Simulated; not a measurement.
All-electron atom: At5+ in [Hg].

Calculated with a radial shooting solver on a logarithmic mesh with Libxc functionals: scalar-relativistic Kohn-Sham, PBE, spin-polarised, spherical densities, finite nucleus; Fermi nuclear charge, rms radius 5.5391 fm.

Energy parts (eV):
part                       energy
total                  -621909.55
kinetic                 710003.61
electron-nucleus      -1553479.25
Hartree                 232705.10
exchange-correlation    -11139.02

Orbitals (lengths in bohr, moments of r in powers of bohr):
| orbital | occ. | eigenvalue (eV) | <r> |
|---|---|---|---|
| 1s | 2 | -95913.16 | 0.01529 |
| 2s | 2 | -17435.35 | 0.06431 |
| 2p | 6 | -14843.61 | 0.05883 |
| 3s | 2 | -4296.075 | 0.1659 |
| 3p | 6 | -3560.349 | 0.1685 |
| 3d | 10 | -2842.549 | 0.1528 |
| 4s | 2 | -1054.044 | 0.3633 |
| 4p | 6 | -812.9590 | 0.3884 |
| 4d | 10 | -543.9977 | 0.4063 |
| 4f | 14 | -249.7666 | 0.4175 |
| 5s | 2 | -241.1587 | 0.7881 |
| 5p | 6 | -171.5183 | 0.8928 |
| 5d | 10 | -93.7227 | 1.102 |
| 6s | 2 | -68.8983 | 1.775 |
| 6p | 0 | -52.2390 | 2.102 |
| 7s | 0 | -31.7953 | 3.410 |

The highest occupied level is 6s at -68.898 eV. The electron density at the nucleus is 3.807e+06 e/bohr^3 (large components only). The density falls to 0.001 e/bohr^3 at r = 3.12 bohr. For comparison, the ionisation energy in NIST's Atomic Spectra Database is 72 eV (theoretical). In exact Kohn-Sham theory the highest level is minus the ionisation energy, but local and semilocal functionals leave it too shallow, through self-interaction and a potential that decays too fast; potentials with the right tail come closer. Summed over all electrons, <r^2> = 34.30 bohr^2, which gives a Langevin (diamagnetic) susceptibility term of -27.2 x 10^-6 cm^3/mol.

Beside tabulated values, note that scalar-relativistic runs lack spin-orbit coupling.

The calculation behind this took 0.23 s of wall time on one thread (processor not recorded).
